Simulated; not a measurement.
Valence configurations of Db (all share [Rn]). Method: scalar-relativistic Kohn-Sham, BLYP, spin-polarised, spherical densities, point nucleus; open shells are filled with parallel spins first (spin-orbit coupling, left out, can overturn this in heavy ions); computed with a radial shooting solver on a logarithmic mesh with Libxc functionals. Energies are relative to 5f14 6d3 7s2; eigenvalues in eV for spin up.

5f14 6d3 7s2: E (eV) 0.000; moment (Bohr magnetons) 3; e(5f) -23.000; e(6d) -3.183; e(7s) -6.659
5f14 6d2.5 7s2 7p0.5: E (eV) 1.120; moment (Bohr magnetons) 3; e(5f) -24.559; e(6d) -4.239; e(7p) -1.715; e(7s) -7.492
5f13.5 6d3 7s2 7p0.5: E (eV) 11.662; moment (Bohr magnetons) 4; e(5f) -27.370; e(6d) -4.811; e(7p) -1.742; e(7s) -7.738
5f13 6d3 7s2 7p1: E (eV) 25.103; moment (Bohr magnetons) 5; e(5f) -31.878; e(6d) -6.527; e(7p) -2.237; e(7s) -8.814
5f14 6d4 7s1: E (eV) 2.198; moment (Bohr magnetons) 5; e(5f) -21.899; e(6d) -2.839; e(7s) -6.565
5f12 6d5 7s2: E (eV) 46.665; moment (Bohr magnetons) 7; e(5f) -34.050; e(6d) -5.180; e(7s) -7.384
5f14 6d3 7s1 7p1: E (eV) 4.325; moment (Bohr magnetons) 5; e(5f) -24.757; e(6d) -4.781; e(7p) -2.120; e(7s) -8.105
5f14 6d2 7s2 7p1: E (eV) 2.532; moment (Bohr magnetons) 3; e(5f) -26.149; e(6d) -5.285; e(7p) -2.166; e(7s) -8.290
5f13 6d4 7s2: E (eV) 21.484; moment (Bohr magnetons) 5; e(5f) -28.498; e(6d) -4.187; e(7s) -7.054
5f14 6d3 7p2: E (eV) 10.491; moment (Bohr magnetons) 5; e(5f) -26.513; e(6d) -6.103; e(7p) -2.803

NIST lists [Rn] 5f14 6d3 7s2 as the ground configuration; this level of theory agrees among the configurations tried. The energies are those of spherical high-spin densities, not of single terms.

Cost: 10 timed runs behind this needed 0.45 to 0.5 s of wall time each (median 0.47 s), on one thread (processor not recorded).
